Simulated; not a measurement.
Species: No LXXXI. Configuration: [Ar] 3d4.

Calculated with a radial shooting solver on a logarithmic mesh with Libxc functionals: scalar-relativistic Kohn-Sham, SCAN, spin-polarised, spherical densities, finite nucleus; open shells are filled with parallel spins first (spin-orbit coupling, left out, can overturn this in heavy ions); meta-GGA in the generalised Kohn-Sham scheme; Fermi nuclear charge, rms radius 5.9 fm (estimated from 0.836 A^(1/3) + 0.57 fm).

Energy parts (eV):
| part | energy |
|---|---|
| total | -785831.41 |
| kinetic | 1013539.02 |
| electron-nucleus | -1870943.53 |
| Hartree | 80087.65 |
| exchange-correlation | -8514.55 |

Orbitals (lengths in bohr, moments of r in powers of bohr; <r^-3> diverges for s and p1/2; r(max) is where P^2 peaks; r(90%) holds 90 % of the orbital's charge):
| orbital | occ. | eigenvalue (eV) | r(max) | <r> | r(90%) | <r^-3> |
|---|---|---|---|---|---|---|
| 1s up | 1 | -156934.2 | 0.006630 | 0.01161 | 0.0218 | - |
| 1s down | 1 | -156933.1 | 0.006630 | 0.01161 | 0.0218 | - |
| 2s up | 1 | -35982.88 | 0.04073 | 0.04846 | 0.0761 | - |
| 2s down | 1 | -35948.07 | 0.04072 | 0.04842 | 0.0760 | - |
| 2p up | 3 | -30008.34 | 0.03600 | 0.04660 | 0.0764 | 75610 |
| 2p down | 3 | -29976.21 | 0.03597 | 0.04655 | 0.0763 | 75790 |
| 3s up | 1 | -13718.13 | 0.1139 | 0.1213 | 0.178 | - |
| 3s down | 1 | -13668.49 | 0.1140 | 0.1215 | 0.178 | - |
| 3p up | 3 | -12035.07 | 0.1181 | 0.1259 | 0.188 | 21310 |
| 3p down | 3 | -11988.46 | 0.1183 | 0.1262 | 0.188 | 21170 |
| 3d up | 4 | -10955.55 | 0.09589 | 0.1137 | 0.174 | 2170 |

The highest occupied level is 3d up at -10955.5 eV. The density falls to 0.001 e/bohr^3 at r = 0.43 bohr. Spin moment in Bohr magnetons: 4. Summed over all electrons, <r^2> = 0.2261 bohr^2, which gives a Langevin (diamagnetic) susceptibility term of -0.179 x 10^-6 cm^3/mol. For comparison, the ionisation energy in NIST's Atomic Spectra Database is 11200 eV (theoretical). In exact Kohn-Sham theory the highest level is minus the ionisation energy, but local and semilocal functionals leave it too shallow, through self-interaction and a potential that decays too fast; potentials with the right tail come closer.

Empty levels of this run are not shown, since the potential may be unsettled where no density lies.

Timing: the calculation behind this took 0.15 s of wall time on one thread (processor not recorded).
